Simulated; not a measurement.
Sg II, 105 electrons, occupied as [Rn] 5f13 6d4 7s1 7p1 (not the ground configuration). Calculated with a radial shooting solver on a logarithmic mesh with Libxc functionals: scalar-relativistic Kohn-Sham, PBE, spin-polarised, spherical densities, finite nucleus; open shells are filled with parallel spins first (spin-orbit coupling, left out, can overturn this in heavy ions); Fermi nuclear charge, rms radius 5.97 fm (estimated from 0.836 A^(1/3) + 0.57 fm).

Normalised radial functions P(r) = r R(r), r in bohr:

```
   r/bohr * 6d up (the largest magnitude, 0.787, reaches the edge; | marks zero)
0.0007645                             *
0.0008972                             *
 0.001053                             *
 0.001245                             *
 0.001462                             *
 0.001715                             *
 0.002013                             *
 0.002362                             *
 0.002772                             *
 0.003253                             *
 0.003817                             *
 0.004479                             *
 0.005257                             *
 0.006218                             *
 0.007297                             *
 0.008563                             *
  0.01005                             *
  0.01179                             *
  0.01384                             *
  0.01624                             |*
  0.01906                             |*
  0.02236                             |*
  0.02625                             | *
   0.0308                             |  *
  0.03643                             |  *
  0.04275                             |   *
  0.05017                             |    *
  0.05888                             |     *
   0.0691                             |     *
  0.08108                             |     *
  0.09515                             |    *
   0.1117                             | *
    0.131                            *|
   0.1538                         *   |
   0.1819                      *      |
   0.2135                     *       |
   0.2505                      *      |
    0.294                         *   |
    0.345                             | *
   0.4048                             |       *
   0.4751                             |           *
   0.5575                             |           *
   0.6542                             |        *
   0.7678                             | *
    0.901                      *      |
    1.066             *               |
    1.251      *                      |
    1.468   *                         |
    1.722  *                          |
    2.021    *                        |
    2.372        *                    |
    2.784             *               |
    3.267                 *           |
    3.833                      *      |
    4.498                         *   |
    5.321                           * |
    6.245                            *|
    7.328                             *
      8.6                             *
    10.09                             *
    11.84                             *
```

6d up: eigenvalue -15.727 eV, 3 radial nodes at r = 0.128, 0.329, 0.796 bohr, <r> = 2.02 bohr, 90 % of the charge inside 3.04 bohr.

Timing: the run behind this took 0.36 s of wall time on one thread (processor not recorded).
